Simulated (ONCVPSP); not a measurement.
**How hard is this rhenium (Re) ONCV potential?**

```
Element                 : Re
Generator               : ONCVPSP 4.0.1
Type                    : optimised norm-conserving Vanderbilt (ONCV)
Functional              : BLYP
Relativity              : scalar-relativistic
Frozen core             : [Kr] 4d10 4f14
Valence charge          : 15
Reference configuration : 5s2 5p6 5d5.5 6s1.5
Partial waves           : 5s+6s: rc 1.95 bohr, ncon 3, nbas 6, qcut 6.1 1/bohr, 3 projectors, debl 2.7 Ha; 5p: rc 1.70 bohr, ncon 3, nbas 6, qcut 9.9 1/bohr, 1 projector; 5d: rc 2.65 bohr, ncon 4, nbas 7, qcut 5.3 1/bohr, 3 projectors, debl 1.3 Ha
Local potential         : polynomial inside 1.10 bohr (lpopt 5, dvloc0 1 Ha)
Core correction         : none
```

Q: For each optimised wave give the share of its norm inside rc, the residual kinetic energy above qcut (Ha) and the cutoffs (Ha) for errors of 10, 1, 0.1 and 0.01 mHa per electron.

A:

```tsv
wave	norm inside rc	residual KE	10 mHa	1 mHa	0.1 mHa	0.01 mHa
5s	0.986	2.9e-06	5.2	9.1	14.0	16.8
6s	0.120	6.4e-06	4.4	10.9	15.2	18.1
s projector 3	0.119	1.1e-04	9.1	15.2	19.3	37.3
5p	0.880	8.5e-08	16.8	25.3	30.9	35.1
5d	0.809	1.3e-05	8.8	10.9	12.7	15.0
d projector 2	0.176	6.7e-05	9.2	11.7	13.9	25.2
d projector 3	0.194	3.7e-04	10.7	13.1	16.0	24.5
```

The occupied waves need 25 Ha and 31 Ha for 1 and 0.1 mHa.

Time and hardware: the ONCVPSP run behind this took 5 s of wall time on one thread (processor not recorded).
